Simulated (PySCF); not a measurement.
Job file and geometry (Å, from GFN2-xTB) of an NMR shielding run on SMILES [C@H](C#C)([GeH3])[GeH2][SiH3], C₃H₁₀Ge₂Si, PySCF, GIAO PBE0/pcSseg-1 NMR shielding, non-relativistic, gas phase; density fitting, a coarse starting grid and PySCF grid level 2 are the driver's defaults:

```
$ OMP_NUM_THREADS=1 python probes_run.py task.json out

{"job": {"kind": "nmr", "xc": "PBE0", "basis": "pcSseg-1"}, "charge": 0, "multiplicity": 1}
C     -1.646677    -2.105925     0.712609
C     -1.366964    -1.171342     0.014725
C     -0.966788    -0.043783    -0.781338
Ge    -1.440320     1.634068     0.150422
Ge     1.001615    -0.153043    -1.141235
Si     2.315110    -0.255342     0.792305
H     -1.924419    -2.930619     1.298358
H     -1.497987    -0.068819    -1.737961
H     -1.009688     2.834386    -0.638819
H     -0.787441     1.713628     1.494497
H     -2.921760     1.730381     0.367121
H      1.152789    -1.349630    -2.066994
H      1.291459     1.002934    -2.084585
H      1.873579    -1.365568     1.634819
H      3.717518    -0.457353     0.428602
H      2.202376     0.994971     1.546062
```

Question: What does the program print?

Answer: 
```
coarse grid: 61504 points
cycle   1  E = -4562.3792785450  dE = -9.358e-01  |g| = 1.220e+00  |ddm| = 3.957e+00
cycle   2  E = -4562.3435696446  dE =  3.571e-02  |g| = 1.212e+00  |ddm| = 1.374e+00
cycle   3  E = -4562.4817733188  dE = -1.382e-01  |g| = 1.250e-01  |ddm| = 8.641e-01
cycle   4  E = -4562.4834504112  dE = -1.677e-03  |g| = 6.360e-02  |ddm| = 1.455e-01
cycle   5  E = -4562.4844163722  dE = -9.660e-04  |g| = 1.657e-02  |ddm| = 5.319e-02
cycle   6  E = -4562.4844830323  dE = -6.666e-05  |g| = 3.843e-03  |ddm| = 1.792e-02
cycle   7  E = -4562.4844863480  dE = -3.316e-06  |g| = 1.010e-03  |ddm| = 4.307e-03
final grid: 125352 points
cycle   8  E = -4562.4844791393  dE =  6.576e-08  |g| = 1.345e-03  |ddm| = 5.274e-03
cycle   9  E = -4562.4844783916  dE =  7.476e-07  |g| = 2.178e-03  |ddm| = 3.425e-03
cycle  10  E = -4562.4844795695  dE = -1.178e-06  |g| = 4.595e-04  |ddm| = 2.092e-03
cycle  11  E = -4562.4844796194  dE = -4.988e-08  |g| = 4.391e-05  |ddm| = 3.444e-04
cycle  12  E = -4562.4844796199  dE = -4.684e-10  |g| = 7.236e-06  |ddm| = 5.257e-05
converged SCF energy = -4562.4844796199

GIAO shielding tensors (ppm)
atom      isotropic    diamagn.    paramagn.     s11        s22        s33       span
  0 C      113.559     259.316    -145.757     39.768     51.064    249.846    210.078
  1 C       97.848     260.468    -162.619     -7.037      3.903    296.680    303.717
  2 C      190.681     253.037     -62.356    178.163    184.180    209.700     31.537
  3 Ge    1538.507    2755.432   -1216.924   1455.572   1474.902   1685.048    229.476
  4 Ge    1554.445    2757.224   -1202.778   1462.490   1508.042   1692.804    230.314
  5 Si     467.212     879.672    -412.459    461.296    466.845    473.495     12.200
  6 H       30.276      34.749      -4.473     24.587     25.018     41.222     16.635
  7 H       29.896      30.273      -0.378     25.829     26.170     37.689     11.860
  8 H       27.970      29.508      -1.539     20.644     23.539     39.727     19.082
  9 H       28.018      29.545      -1.527     20.894     24.906     38.253     17.359
 10 H       27.763      28.607      -0.843     20.828     22.375     40.086     19.258
 11 H       27.409      29.535      -2.126     20.374     22.507     39.346     18.972
 12 H       27.650      30.207      -2.557     20.470     23.255     39.225     18.755
 13 H       27.847      28.528      -0.681     23.525     26.763     33.254      9.729
 14 H       28.246      27.944       0.302     24.238     25.355     35.145     10.907
 15 H       28.003      28.375      -0.372     23.468     27.022     33.521     10.053
```

Relativistic effects, spin–orbit coupling among them, are left out; they matter for Ge and for the light atoms bonded to it.

Size and cost of the density-fitted run: 207 basis functions, 71 s wall time on 1 thread of an Arm Neoverse N1, shared host; peak memory 1.1 GiB.
